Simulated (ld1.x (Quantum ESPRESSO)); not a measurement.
# Plane-wave convergence, RRKJ potential for Mg (Z = 12)

```json
{
 "Element": "magnesium",
 "Generator": "ld1.x (Quantum ESPRESSO) 7.5",
 "Type": "norm-conserving RRKJ (Kleinman–Bylander form)",
 "Functional": "PBE",
 "Relativity": "scalar-relativistic",
 "Frozen core": "[He]",
 "Valence charge": "10",
 "Reference configuration": "2s2 2p6 3s2 3p0",
 "Partial waves": "2s (bound): rc 0.75 bohr; 2p (bound): rc 1.05 bohr; 3d channel at 0.45 Ry: rc 0.85 bohr",
 "Local potential": "the d channel",
 "Core correction": "Bessel-smoothed model core inside 0.45 bohr"
}
```

Occupied shells without a wave of their own: 3s. They enter only through the test configuration that unscreens the potential, and ld1.x also counts them in the model core charge.

The pseudo-atom Hamiltonian at the reference potential is diagonalised in spherical Bessel functions j_l(qr) that vanish at 20 bohr, with q² up to the cutoff. All-electron valence levels (Ry): 2s -5.8685, 3s -0.3458, 2p -3.4261, 3p -0.0978.

Q: How do the lowest levels (Ry) of each channel move with the cutoff, and are there ghosts?

A:

| cutoff (Ry) | s #1 | s #2 | s #3 | p #1 | p #2 | p #3 | d #1 | d #2 | f #1 | f #2 | Σ f·Δε (mRy) |
| --- | --- | --- | --- | --- | --- | --- | --- | --- | --- | --- | --- |
| 8 | -4.4222 | -0.2525 | 0.0133 | -0.4740 | 0.0052 | 0.0961 | 0.0531 | 0.1352 | 0.1080 | 0.2297 | 20793.5 |
| 21 | -5.5283 | -0.3287 | 0.0035 | -1.1424 | -0.0290 | 0.0687 | 0.0530 | 0.1349 | 0.1080 | 0.2297 | 14418.8 |
| 45 | -5.5908 | -0.3349 | 0.0027 | -2.4373 | -0.0717 | 0.0516 | 0.0530 | 0.1349 | 0.1080 | 0.2297 | 6511.8 |
| 80 | -5.7262 | -0.3402 | 0.0021 | -3.3102 | -0.0937 | 0.0458 | 0.0530 | 0.1349 | 0.1080 | 0.2297 | 993.1 |
| 140 | -5.8565 | -0.3462 | 0.0014 | -3.4257 | -0.0965 | 0.0452 | 0.0530 | 0.1349 | 0.1080 | 0.2297 | 27.3 |
| 260 | -5.8683 | -0.3468 | 0.0014 | -3.4261 | -0.0965 | 0.0452 | 0.0530 | 0.1349 | 0.1080 | 0.2297 | 0.5 |
| 400 | -5.8685 | -0.3468 | 0.0014 | -3.4261 | -0.0965 | 0.0452 | 0.0530 | 0.1349 | 0.1080 | 0.2297 | 0.0 |

Result: no extra level below or beside the all-electron valence levels (s, p, d, f tested); 10 mRy is reached at 180 Ry and 1 mRy at 200 Ry.

ld1.x takes every shell without a wave as core, so the model core holds the 3s electrons as well and exchange and correlation see them twice. This cancels in the reference configuration, but the file is broken for other ones, and its errors say nothing about a proper core correction. Its largest configuration-test error is -967 meV.

The run behind this took 1.5 s of wall time on one thread (processor not recorded).
